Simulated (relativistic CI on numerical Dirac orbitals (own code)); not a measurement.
Method of calculation: Dirac-Coulomb-Breit CI, orbitals from a KLI potential per configuration, model QED, unscaled Slater integrals (own radial code, finite nucleus).

CI space (outside the closed core [Kr] 4d10): 4f¹⁴5s²5p⁶5d⁹, 4f¹⁴5s²5p⁶5d⁸5f, 4f¹⁴5s²5p⁵5d¹⁰, 4f¹⁴5s²5p⁶5d⁸6s, 4f¹⁴5s²5p⁶5d⁸5g, 4f¹⁴5s²5p⁵5d⁹5f, 4f¹⁴5s5p⁶5d¹⁰, 4f¹⁴5s²5p⁶5d⁷5f6s, 4f¹⁴5s²5p⁶5d⁸6p, 4f¹⁴5s²5p⁵5d⁹5g, 4f¹⁴5s5p⁶5d⁹5f, 4f¹⁴5s²5p⁶5d⁷6s6p, 4f¹⁴5s²5p⁶5d⁷5f5g, 4f¹⁴5s²5p⁵5d⁹6s, 4f¹⁴5s²5p⁶5d⁸6f, 4f¹⁴5s²5p⁶5d⁸7p, 4f¹³5s²5p⁶5d¹⁰, 4f¹⁴5p⁶5d¹⁰5f, 4f¹⁴5p⁶5d¹⁰6p, 4f¹⁴5s²5p⁶5d⁷6s², 4f¹⁴5s²5p⁶5d⁶5f6s², 4f¹⁴5s²5p⁶5d⁶5g6s², 4f¹⁴5s²5p⁵5d⁷5f6s², 4f¹⁴5p⁶5d¹⁰6s, 4f¹⁴5p⁵5d¹⁰5f6s, 4f¹⁴5p⁶5d¹⁰5g, 4f¹⁴5p⁵5d¹⁰5f5g, 4f¹⁴5p⁶5d⁹6s², 4f¹⁴5p⁶5d⁸5f6s², 4f¹⁴5p⁵5d¹⁰6s², 4f¹⁴5p⁶5d⁸5g6s², 4f¹⁴5p⁵5d⁹5f6s². Double excitations out of closed p, d and f shells are left out; levels of such configurations are missing from the list, as are those of other unlisted configurations, and high levels can miss mixing partners.

At this charge energies of transitions that change n are usually good to better than 1 %, and those within a shell (Δn = 0) to a few per cent.

Outline of the computed level scheme of Og XLII. Lowest level of each configuration: 4f¹⁴5s²5p⁶5d⁹ ²D5/2 at 0.000 eV; 4f¹⁴5s²5p⁶5d⁸5f ⁴D°5/2 at 224.382 eV; 4f¹⁴5s²5p⁵5d¹⁰ ²P°3/2 at 238.402 eV; 4f¹⁴5s²5p⁶5d⁸6s ⁴F9/2 at 287.038 eV.

Some strong electric-dipole decays among the lowest 45 levels: 4f¹⁴5s²5p⁶5d⁸5f ²F°5/2 → 4f¹⁴5s²5p⁶5d⁹ ²D5/2 (9.6e+11 s⁻¹); 4f¹⁴5s²5p⁶5d⁸5f ²G°7/2 → 4f¹⁴5s²5p⁶5d⁹ ²D5/2 (9.2e+11 s⁻¹); 4f¹⁴5s²5p⁵5d¹⁰ ²P°3/2 → 4f¹⁴5s²5p⁶5d⁹ ²D5/2 (7.0e+11 s⁻¹); 4f¹⁴5s²5p⁶5d⁸5f ²F°7/2 → 4f¹⁴5s²5p⁶5d⁹ ²D5/2 (1.1e+10 s⁻¹); 4f¹⁴5s²5p⁶5d⁸5f ²P°3/2 → 4f¹⁴5s²5p⁶5d⁹ ²D5/2 (1.1e+10 s⁻¹); 4f¹⁴5s²5p⁶5d⁸5f ⁴G°5/2 → 4f¹⁴5s²5p⁶5d⁹ ²D5/2 (1.1e+10 s⁻¹); 4f¹⁴5s²5p⁶5d⁸5f ⁴H°7/2 → 4f¹⁴5s²5p⁶5d⁹ ²D5/2 (8.4e+09 s⁻¹); 4f¹⁴5s²5p⁶5d⁸5f ⁴P°3/2 → 4f¹⁴5s²5p⁶5d⁹ ²D5/2 (8.4e+09 s⁻¹).

LS names give the leading component of a level, which can be under half, so a name can repeat, a term be missing and a line seem to break the LS rules.

Run time: the run behind this took 8.7 s on one thread of Intel Xeon 6975P-C (Granite Rapids). The host was shared with other jobs, which can slow a run.
